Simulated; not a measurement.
Geometry (Å), basis def2-QZVPPD:
```xyz
2

Cd     0.00000     0.00000    -1.07498
Br     0.00000     0.00000     1.47425
```

Output of a run of the program:

```
Functional definition: HF
integrals: 0.16 GiB planned
521 factors; integrals over basis functions are off by at most 1.3e0 eV
566 factors; integrals over basis functions are off by at most 1.3e1 eV
mean field: 0.61 GiB planned
mean field evaluation 1: about -74530.7724 eV, gradient 3.7e1 eV
mean field evaluation 2: about -74533.0741 eV, gradient 3.1e1 eV
mean field evaluation 4: about -74534.4493 eV, gradient 1.0e0 eV
mean field evaluation 8: about -74534.4544 eV, gradient 9.9e-7 eV
mean field -74534.45437634 eV, -2739.0906770626 hartree, gradient 9.9e-7 eV, S^2 0.000000; 0 other end points of the search recorded, 0 dependent functions left out
18 core orbitals not correlated
reference -74534.45437634 eV, -2739.0906770626 hartree; 9, 9 occupied and 159, 159 virtual orbitals, 566 factors
second order -16.75102121 eV of doubles, -0.00000000 eV of singles
Total energy: -74551.20539755 eV, -2739.7062657380 hartree
```

**Question.** Write an input that produces this run.

**Answer.** Several could match; the one computed here: 
Input:
```yaml
crystal:
  periodic: [false, false, false]
  atoms:
    - {symbol: Cd, position_ang: [-0.00000000, -0.00000000, -1.07497705]}
    - {symbol: Br, position_ang: [0.00000000, 0.00000000, 1.47425425]}
basis:
  gaussian:
    orbitals: def2-QZVPPD.json
    fitting: {mean_field: def2-universal-jkfit, correlation: def2-QZVPPD-RIFIT.json}
total_charge: 1
magnetization: {spin_polarized: false}
correlation: {method: mp2, electrons: outside_noble_gas}
```
A basis named .json is the Basis Set Exchange file of that set.
